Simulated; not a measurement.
The gradient vanishes at this geometry of CH6Cl2Si2.

```xyz
11

Si     1.4544     0.7666     0.0496
C      0.1039    -0.4506    -0.4985
Si    -1.5530    -0.3394     0.4226
Cl     0.7427    -2.1074    -0.2598
Cl    -0.2225    -0.1480    -2.2340
H      0.9453     2.1465    -0.1499
H      2.6617     0.5235    -0.7731
H      1.7361     0.5311     1.4878
H     -2.4692    -1.3561    -0.1433
H     -2.0978     1.0285     0.2355
H     -1.3016    -0.5946     1.8630
```
Charge 0, spin multiplicity 1.

### Question
A frequency calculation with PBE0/def2-TZVP, restricted as run follows. What does it show?

### Answer
Minimum. Harmonic wavenumbers (cm⁻¹): 134, 142, 155, 163, 200, 215 (the lowest ones).
